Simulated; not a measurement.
Kinetic energies: the exact non-interacting value of the Kohn-Sham orbitals and orbital-free approximations, as 100 (|E| - |E exact|)/|E exact|, negative where the magnitude is too small. Species: Eu [Xe] 4f7 6s2; Am+ [Rn] 5f7 7s1. Method: non-relativistic Kohn-Sham, exchange-only LDA, spin-polarised, spherical densities, point nucleus; computed with a radial shooting solver on a logarithmic mesh with Libxc functionals. Every spin shell is full or empty, so the densities are truly spherical. Functionals are evaluated on that one density, not self-consistently.

exact (hartree): Eu 10413.8; Am+ 27679.7
Thomas-Fermi: Eu -5.02; Am+ -4.35
von Weizsacker: Eu -61.53; Am+ -66.61
TF + vW: Eu +33.45; Am+ +29.04
TF + vW/9: Eu -0.74; Am+ -0.64
TF + vW/5: Eu +2.67; Am+ +2.33
LC94: Eu -0.02; Am+ +0.04
APBEK: Eu +0.02; Am+ +0.06
revAPBEK: Eu +0.18; Am+ +0.18
Perdew 92: Eu -0.74; Am+ -0.64
Pearson: Eu -0.93; Am+ -0.78
LKT: Eu +17.45; Am+ +14.92
PG1: Eu +13.64; Am+ +11.61
DePristo-Kress: Eu -0.21; Am+ -0.19
Ernzerhof: Eu -0.50; Am+ -0.45

Run times: of two timed runs behind this, the shorter took 0.21 s of wall time and the longer 0.26 s, on one thread (processor not recorded).
